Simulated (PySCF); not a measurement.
1,2,3-tricyanobenzene, C9H3N3.
Structure used (PBE0-D3(BJ)/def2-SVP), in Å, numbered top down from 1:
```xyz
15
C9H3N3 angstrom
N     -0.0283    3.7483   -0.1542
C     -0.1512    2.5987   -0.0837
C     -0.3368    1.1824    0.0059
C     -1.6150    0.6695    0.2567
C     -1.8136   -0.7040    0.3453
C     -0.7445   -1.5790    0.1863
C      0.5409   -1.0838   -0.0641
C      1.6296   -1.9996   -0.2213
N      2.4916   -2.7644   -0.3387
C      0.7567    0.3068   -0.1577
C      2.0650    0.8211   -0.4153
N      3.1254    1.2372   -0.6256
H     -2.4482    1.3627    0.3813
H     -2.8129   -1.0970    0.5410
H     -0.8918   -2.6578    0.2544
```

NICS is the negative of the GIAO shielding at a point without a nucleus: at the ring centre (0) and 1 Å above and below it (1); zz is the component along the ring normal. Level: GIAO PBE0/pcSseg-1 (PySCF, non-relativistic, gas phase) on the PBE0-D3(BJ)/def2-SVP geometry, one conformer.

Ring bond lengths (Å), with Mayer bond orders in brackets: C3–C4 1.400 (1.40), C4–C5 1.391 (1.42), C5–C6 1.391 (1.42), C6–C7 1.400 (1.40), C7–C10 1.410 (1.28), C10–C3 1.410 (1.28).

**Question.** Give the NICS values of each ring in ppm.

**Answer.** 
| ring | type | NICS(0) | NICS(1), two faces | NICS(1)zz, two faces | rms pucker (Å) | centre to ring atoms, mean (Å) |
| --- | --- | --- | --- | --- | --- | --- |
| C3–C4–C5–C6–C7–C10 | 6-membered carbocycle; formal bonds all aromatic | -9.4 | -11.1 / -11.1 | -25.4 / -25.4 | 0.00 | 1.40 |

**Question.** What can be read from them?

**Answer.** 
- C3–C4–C5–C6–C7–C10: mean NICS(1)zz -25.4 ppm, shielded. The ring is flat and has no four-coordinate atom; by the NICS criterion it is aromatic.

**Question.** How equal are the bonds by HOMA? Use HOMA with the parameters of Krygowski (1993).

**Answer.** 
- C3–C4–C5–C6–C7–C10: HOMA 0.94 = 1 − EN − GEO, with mean bond length 1.400 Å, EN = α(Ropt − mean)² = 0.039 and GEO = α × variance = 0.017. The geometric and the magnetic index point the same way.

**Question.** How do the values depend on the level or the medium?

**Answer.** 
```json
{"level": "PBE0/pcSseg-1, gas", "NICS(0), C3–C4–C5–C6–C7–C10": "-9.4", "mean NICS(1)zz, C3–C4–C5–C6–C7–C10": "-25.4"}
{"level": "WP04/pcSseg-2, gas", "NICS(0), C3–C4–C5–C6–C7–C10": "-9.6", "mean NICS(1)zz, C3–C4–C5–C6–C7–C10": "-24.3"}
```

The geometry is the same throughout.

Wall times with 15 atoms in the input: PBE0/pcSseg-1 NMR shielding, 12 s; WP04/pcSseg-2 NMR shielding, 45 s. They ran on 2 threads of AMD EPYC 9R45. The times give a sense of scale, and aren't a controlled comparison. The hosts were shared with other jobs, which can slow a run.
